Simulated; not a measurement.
Q: The mean radii <r> (bohr) of the occupied orbitals of an atom or ion are listed with their occupations. Calculated with a radial shooting solver on a logarithmic mesh with Libxc functionals: scalar-relativistic Kohn-Sham, PBEsol, spin-polarised, spherical densities, finite nucleus; Fermi nuclear charge, rms radius of each element as measured or else 0.836 A^(1/3) + 0.57 fm.

orbital  occ.      <r>
1s          2  0.01143
2s          2  0.04761
2p          6  0.04590
3s          2   0.1181
3p          6   0.1225

Name the element and its charge. Open shells, if any, are filled with parallel spins first.

A: Z = 103, lawrencium, charge +85: Lr85+ in [Ar]. The 1s radius gives Z: for a bare nucleus <r> = (2 gamma + 1)/(2Z) with gamma = sqrt(1 - (Z/c)^2), 0.01126 bohr for Z = 103, and screening makes it slightly larger (0.01143 here). The occupations add up to 18, and the charge is Z minus that.

Run time: the calculation behind this needed 0.12 s on one thread (processor not recorded).
